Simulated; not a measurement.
Nudged elastic band run: H9C20Cl3

Input file:

```yaml
crystal:
  lattice:
    - [5.048742, 0.0, 0.0]
    - [0.0, 5.048742, 0.0]
    - [0.0, 0.0, 17.800934]
  atoms:
    - { symbol: H, position: [0.4277868, 0.0, 0.0561768] }
    - { symbol: H, position: [0.0722132, 0.0, 0.0561768] }
    - { symbol: H, position: [0.9277868, 0.0, 0.0561768] }
    - { symbol: H, position: [0.5722132, 0.0, 0.0561768] }
    - { symbol: H, position: [0.4277868, 0.5, 0.0561768] }
    - { symbol: H, position: [0.0722132, 0.5, 0.0561768] }
    - { symbol: H, position: [0.9277868, 0.5, 0.0561768] }
    - { symbol: H, position: [0.5722132, 0.5, 0.0561768] }
    - { symbol: C, position: [0.25, 0.0, 0.0918323] }
    - { symbol: C, position: [0.75, 0.0, 0.0918323] }
    - { symbol: C, position: [0.25, 0.5, 0.0918323] }
    - { symbol: C, position: [0.75, 0.5, 0.0918323] }
    - { symbol: C, position: [0.25, 0.25, 0.1419701] }
    - { symbol: C, position: [0.75, 0.25, 0.1419701] }
    - { symbol: C, position: [0.25, 0.75, 0.1419701] }
    - { symbol: C, position: [0.75, 0.75, 0.1419701] }
    - { symbol: C, position: [7.5e-07, 0.25014775, 0.18838663] }
    - { symbol: C, position: [0.50001448, 0.25014368, 0.18837931] }
    - { symbol: C, position: [-3.416e-05, 0.74999095, 0.19635636] }
    - { symbol: C, position: [0.50004608, 0.7499869, 0.19635415] }
    - { symbol: C, position: [0.00132681, 0.01314262, 0.24399246] }
    - { symbol: C, position: [0.49869401, 0.013147, 0.24399172] }
    - { symbol: C, position: [-0.00136904, 0.48686573, 0.24392712] }
    - { symbol: C, position: [0.50139996, 0.48684523, 0.24391821] }
    - { symbol: C, position: [0.25001075, 0.09423155, 0.28330806] }
    - { symbol: C, position: [0.75002537, 0.09495372, 0.28942697] }
    - { symbol: C, position: [0.25001981, 0.40573876, 0.28935181] }
    - { symbol: C, position: [0.75001524, 0.40635905, 0.28359267] }
    - { symbol: Cl, position: [0.74998417, -0.02054244, 0.3848438] }
    - { symbol: Cl, position: [0.25026356, 0.51935222, 0.38456592] }
    - { symbol: Cl, position: [0.75829118, 0.48510986, 0.55154064] }
    - { symbol: H, position: [0.75923336, 0.3510288, 0.48937605] }
basis:
  ecutwfc: 420.0
kpoints:
  mp_grid: { grid: [2, 2, 1] }
hamiltonian:
  xc: pbe
  pseudopotentials: { kind: paw, paw: { folder: soft_1 } }
scf:
  occupations: { method: gaussian, width: 0.05 }
  lower_state_search: "off"
neb:
  images: 5
  f_tol: 0.05
  initial_path: idpp
  max_iterations: 45
  optimiser: fire
  spring: 2.0
  constraints: [{ sites: [0, 1, 2, 3, 4, 5, 6, 7, 8, 9, 10, 11, 12, 13, 14, 15] }]
  final_atoms:
    - { symbol: H, position: [0.42778688, 0.0, 0.05617683] }
    - { symbol: H, position: [0.07221316, 0.0, 0.05617683] }
    - { symbol: H, position: [0.92778692, 0.0, 0.05617683] }
    - { symbol: H, position: [0.5722132, 0.0, 0.05617683] }
    - { symbol: H, position: [0.42778688, 0.50000004, 0.05617683] }
    - { symbol: H, position: [0.07221316, 0.50000004, 0.05617683] }
    - { symbol: H, position: [0.92778692, 0.50000004, 0.05617683] }
    - { symbol: H, position: [0.5722132, 0.50000004, 0.05617683] }
    - { symbol: C, position: [0.25000002, 0.0, 0.09183226] }
    - { symbol: C, position: [0.75000006, 0.0, 0.09183226] }
    - { symbol: C, position: [0.25000002, 0.50000004, 0.09183226] }
    - { symbol: C, position: [0.75000006, 0.50000004, 0.09183226] }
    - { symbol: C, position: [0.25000002, 0.25000002, 0.14197008] }
    - { symbol: C, position: [0.75000006, 0.25000002, 0.14197008] }
    - { symbol: C, position: [0.25000002, 0.75000006, 0.14197008] }
    - { symbol: C, position: [0.75000006, 0.75000006, 0.14197008] }
    - { symbol: C, position: [-0.00573299, 0.24697605, 0.18803474] }
    - { symbol: C, position: [0.50574211, 0.25297767, 0.18802698] }
    - { symbol: C, position: [-0.00037934, 0.74796151, 0.19693694] }
    - { symbol: C, position: [0.50036855, 0.75206914, 0.19693284] }
    - { symbol: C, position: [-0.00408241, 0.01145073, 0.24601611] }
    - { symbol: C, position: [0.50004026, 0.0193852, 0.24256821] }
    - { symbol: C, position: [-3.401e-05, 0.4805872, 0.24258585] }
    - { symbol: C, position: [0.50401013, 0.48854475, 0.24602438] }
    - { symbol: C, position: [0.24947563, 0.11292214, 0.2809864] }
    - { symbol: C, position: [0.73974201, 0.08914324, 0.29095324] }
    - { symbol: C, position: [0.25057175, 0.38712816, 0.281053] }
    - { symbol: C, position: [0.75997969, 0.41047778, 0.29087478] }
    - { symbol: Cl, position: [0.64698529, -0.0018836, 0.38458809] }
    - { symbol: Cl, position: [0.36033156, 0.51628507, 0.53897729] }
    - { symbol: Cl, position: [0.85674569, 0.50095612, 0.38461926] }
    - { symbol: H, position: [1.51121774, 0.47147219, 0.48112338] }
  order_check: true
```

Launched with:

```bash
$ dft run input.yaml --threads 1 --pin off --max-ram 3072MiB --backend cpu --events-out ev --progress --plain --runs-dir out
```

Output, in part (warnings, iteration lines):

```
NEB end point (image 0): max|allowed force component| = 1.945e-2 eV/Å (the criterion of neb.relax_end_points is 1.000e-2)
NEB end point (image 6): max|allowed force component| = 1.981e-2 eV/Å (the criterion of neb.relax_end_points is 1.000e-2)
NEB iter   1: max|band force component| = 4.026e0 eV/Å  barrier→ = 5.0925 eV  barrier← = 5.0376 eV  Δτ_max = 0.0606 Å  (105 SCF iters)
NEB iter   2: max|band force component| = 4.019e0 eV/Å  barrier→ = 4.5725 eV  barrier← = 4.5176 eV  Δτ_max = 0.1206 Å  (56 SCF iters)
NEB iter   3: max|band force component| = 3.314e0 eV/Å  barrier→ = 4.0280 eV  barrier← = 3.9732 eV  Δτ_max = 0.0540 Å  (54 SCF iters)
NEB iter   4: max|band force component| = 2.708e0 eV/Å  barrier→ = 3.6111 eV  barrier← = 3.5562 eV  Δτ_max = 0.1035 Å  (51 SCF iters)
NEB iter   5: max|band force component| = 2.497e0 eV/Å  barrier→ = 3.0588 eV  barrier← = 3.0040 eV  Δτ_max = 0.0423 Å  (55 SCF iters)
NEB iter   6: max|band force component| = 2.340e0 eV/Å  barrier→ = 2.6849 eV  barrier← = 2.6301 eV  Δτ_max = 0.0813 Å  (51 SCF iters)
NEB iter   7: max|band force component| = 2.995e0 eV/Å  barrier→ = 2.3664 eV  barrier← = 2.3116 eV  Δτ_max = 0.0435 Å  (54 SCF iters)
NEB iter   8: max|band force component| = 1.213e0 eV/Å  barrier→ = 2.2111 eV  barrier← = 2.1562 eV  Δτ_max = 0.0188 Å  (47 SCF iters)
[... lines left out ...]
Error: NEB band did not converge after 45 iterations: max|band force component| = 7.85e-1 eV/Å (threshold 5.0e-2); raise `neb.max_iterations` in a new run, which can start from the last band evaluated (`neb.initial_path`, with `crystal.atoms` and `neb.final_atoms` set to its first and last images), …
```

The run ended unconverged. The band didn't meet its force threshold, so its energies are provisional: the largest band force was still 0.79 eV/Å, and over the last iterations the top moved between 1.96 and 2.26 eV. Neighbouring images lie up to 1.6 Å apart, so the band is torn or far too coarse. Limits of this set-up: coarse k mesh, thin slab, slab without dipole correction.

Final band (atoms are numbered from 1 in the order of the input):

| image | path coordinate (Å) | energy (eV) | C27–Cl30 (Å) | Cl31–H32 (Å) | C28–Cl31 (Å) |
| --- | --- | --- | --- | --- | --- |
| 0 | 0.00 | 0.00 | 1.79 | 1.30 | 4.79 |
| 1 | 1.54 | 0.12 | 1.81 | 1.30 | 4.59 |
| 2 | 3.09 | 1.83 | 3.26 | 1.50 | 4.32 |
| 3 | 4.70 | 1.61 | 3.91 | 2.52 | 4.26 |
| 4 | 6.00 | 2.26 | 4.40 | 2.74 | 3.11 |
| 5 | 7.64 | 0.14 | 4.71 | 3.08 | 1.82 |
| 6 | 9.02 | 0.05 | 4.67 | 2.45 | 1.80 |

Run time: 26 min on 1 thread of Intel(R) Xeon(R) Platinum 8488C (Sapphire Rapids) (shared host), peak memory 1.1 GiB.
